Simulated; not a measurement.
## Molecular dynamics of BBrH₄O

The input (input.yaml):

```yaml
crystal:
  periodic: [false, false, false]
  atoms:
    - { symbol: B, position_ang: [0.02735, 0.001817, 0.15476] }
    - { symbol: O, position_ang: [-0.096367, -0.051764, 1.611593] }
    - { symbol: H, position_ang: [-0.996512, -0.215917, 1.898663] }
    - { symbol: H, position_ang: [1.132116, -0.131087, -0.254327] }
    - { symbol: H, position_ang: [-0.963611, -0.202344, -0.473687] }
    - { symbol: Br, position_ang: [0.093077, 2.497587, 0.585723] }
    - { symbol: H, position_ang: [0.052246, 1.157407, 1.617073] }
basis:
  gaussian: { orbitals: def2-SVP }
hamiltonian:
  xc: { name: BHLYP }
  dispersion: d4
md:
  timestep: 0.5
  n_steps: 200
  ensemble: nve
  temperature: 100.0
  initial_velocities: maxwell_boltzmann
  seed: 10962
```

Launched with:

```bash
$ dft run input.yaml --threads 1 --pin off --max-ram 2048MiB --backend cpu --events-out ev --progress --plain --runs-dir out
```

It starts at the highest image of a converged band, a first-order saddle point between two minima.

Output, in part (step lines, the closing report, with atoms numbered from 0):

```
md step     0: t =     0.00 fs  T =   100.0 K  F+E_penalty+E_count = -72822.65386299 eV  E_kin = 0.064630 eV  conserved = -72822.58923299 eV  (25 SCF iters)
md step     1: t =     0.50 fs  T =    94.2 K  F+E_penalty+E_count = -72822.65004377 eV  E_kin = 0.060893 eV  conserved = -72822.58915035 eV  (32 SCF iters)
md step     2: t =     1.00 fs  T =    79.3 K  F+E_penalty+E_count = -72822.64013765 eV  E_kin = 0.051257 eV  conserved = -72822.58888017 eV  (31 SCF iters)
md step     3: t =     1.50 fs  T =    61.6 K  F+E_penalty+E_count = -72822.62838816 eV  E_kin = 0.039829 eV  conserved = -72822.58855876 eV  (24 SCF iters)
md step     4: t =     2.00 fs  T =    48.6 K  F+E_penalty+E_count = -72822.61975302 eV  E_kin = 0.031379 eV  conserved = -72822.58837390 eV  (25 SCF iters)
md step     5: t =     2.50 fs  T =    44.3 K  F+E_penalty+E_count = -72822.61707928 eV  E_kin = 0.028652 eV  conserved = -72822.58842703 eV  (24 SCF iters)
md step     6: t =     3.00 fs  T =    47.9 K  F+E_penalty+E_count = -72822.61958746 eV  E_kin = 0.030932 eV  conserved = -72822.58865499 eV  (25 SCF iters)
md step     7: t =     3.50 fs  T =    54.0 K  F+E_penalty+E_count = -72822.62379151 eV  E_kin = 0.034898 eV  conserved = -72822.58889322 eV  (25 SCF iters)
[... lines left out ...]
Total energy: -72822.72895322 eV, -2676.1859280123 hartree
Atom 0 at     0.071467     0.182524     0.290383 Å, force     1.219844     1.129844    -0.701874 eV/Å
Atom 1 at    -0.176801    -0.361448     1.712943 Å, force     0.764932     1.805417     0.661145 eV/Å
Atom 2 at    -0.834776     0.350589     1.960820 Å, force     1.133220    -0.968487     0.659479 eV/Å
Atom 3 at     1.220828    -0.097980     0.042201 Å, force    -0.419233     0.102944    -0.221234 eV/Å
Atom 4 at    -0.857464    -0.102189    -0.368260 Å, force    -0.312757     0.067948    -0.349341 eV/Å
Atom 5 at     0.090188     2.543719     0.534685 Å, force    -0.181745    -2.135509     0.152711 eV/Å
Atom 6 at     0.728152    -0.221875     2.135623 Å, force    -2.204261    -0.002157    -0.200886 eV/Å
Dipole moment:    -0.022394    -0.809978     0.810444 e Å
```

The steps, from the saved trajectory:

```
time (fs)  T (K)  potential energy less start (eV)  conserved less start (meV/atom)
        0    100                             0.000                             0.00
        3     48                             0.034                             0.08
        6     29                             0.046                             0.10
        9     39                             0.040                             0.06
       12     86                             0.009                             0.01
       15     50                             0.033                             0.12
       18     83                             0.012                             0.08
       21    166                            -0.042                             0.03
       24    233                            -0.086                             0.05
       27    321                            -0.143                             0.03
       30    350                            -0.161                             0.09
       33    549                            -0.291                            -0.07
       36    660                            -0.362                             0.05
       39    768                            -0.431                             0.14
       42   1091                            -0.641                            -0.14
       45   1219                            -0.723                             0.00
       48   1160                            -0.684                             0.10
       51   1048                            -0.614                            -0.17
       54    715                            -0.398                            -0.12
       57    266                            -0.105                             0.22
       60    358                            -0.167                            -0.06
       63    697                            -0.387                            -0.17
       66    920                            -0.529                             0.09
       69   1048                            -0.612                             0.03
       72   1108                            -0.653                            -0.19
       75    902                            -0.518                             0.08
       78    716                            -0.397                             0.18
       81    633                            -0.345                            -0.05
       84    574                            -0.307                            -0.03
       87    409                            -0.199                             0.20
       90    319                            -0.141                             0.02
       93    293                            -0.125                            -0.07
       96    218                            -0.075                             0.13
       99    206                            -0.067                             0.11
```

All steps were run. The conserved energy stayed within 0.24 meV per atom of its start (net change 0.19 meV per atom), so the integration is sound. The kinetic energy rose, since the run started high on the potential surface and went downhill. A run of 0.1 ps of so small a system gives no equilibrium averages. The orbitals stay closed-shell, which can raise the energy where a bond breaks towards radicals; this wasn't checked here.

Between its relaxed ends the band would form B1–Br6, O2–H7 and break Br6–H7. These pairs go: B1–Br6 2.53 → 2.37 Å, O2–H7 1.22 → 1.01 Å, Br6–H7 1.69 → 3.26 Å. In the last frame they stand as after the step (other bonds may differ from the relaxed reactants and products). It ends as one piece, BBrH4O. Pairs count as bonded within 1.25 times the sum of covalent radii (0.12 Å more for H–H).

Last frame:

```xyz
7
Properties=species:S:1:pos:R:3
B 0.071 0.182 0.290
O -0.177 -0.361 1.713
H -0.835 0.351 1.961
H 1.221 -0.098 0.042
H -0.858 -0.102 -0.368
Br 0.090 2.544 0.535
H 0.728 -0.222 2.136
```

Time of the run: 9.5 min on 1 thread of Arm Neoverse V1, on a shared host, peak memory 0.15 GiB.
